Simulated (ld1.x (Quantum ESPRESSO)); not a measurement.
## LDA (PZ) ultrasoft dataset for Cu, scalar-relativistic all-electron reference.

- Element: copper (Cu)
- Generator: ld1.x (Quantum ESPRESSO) 7.5
- Type: ultrasoft
- Functional: LDA (PZ)
- Relativity: scalar-relativistic
- Frozen core: [Ne] 3s2
- Valence charge: 17
- Reference configuration: 3p6 3d10 4s0.75 4p0.25
- Partial waves: 4s (bound): rcut 1.40, rcutus 1.55 bohr; 4s channel at 2.45 Ry: rcut 1.40, rcutus 1.55 bohr; 3p (bound): rcut 1.10, rcutus 1.50 bohr; 4p (bound): rcut 1.10, rcutus 1.50 bohr; 3d (bound): rcut 1.20, rcutus 1.65 bohr; 3d channel at 0.8 Ry: rcut 1.20, rcutus 1.65 bohr
- Local potential: all-electron potential smoothed inside 1.15 bohr (lloc = -1)
- Core correction: none
- Augmentation charge: PSQ, inside the norm-conserving radii

All-electron outer shells of the reference configuration (LDA (PZ), scalar-relativistic, ld1.x):

```csv
shell,level (eV),outermost node (bohr),outermost maximum (bohr)
2p,-916.99,–,0.16
3s,-114.73,0.29,0.61
3p,-72.62,0.26,0.62
3d,-5.90,–,0.60
4s,-5.29,0.89,2.24
4p,-1.14,0.97,3.43
```

(1) Does this generation succeed?

Results:

(1) No. ld1.x (Quantum ESPRESSO) 7.5 stopped with "chargeps: negative rho": the pseudo-density turned negative during the self-consistent test, most likely because a state had been found with a wrong node count and its wave set to zero before. Before that it printed "Warning: n=1, l=0 expected 0 nodes, found 1".

Cost: the calculation behind this lasted 1.7 s of wall time on one thread (processor not recorded).
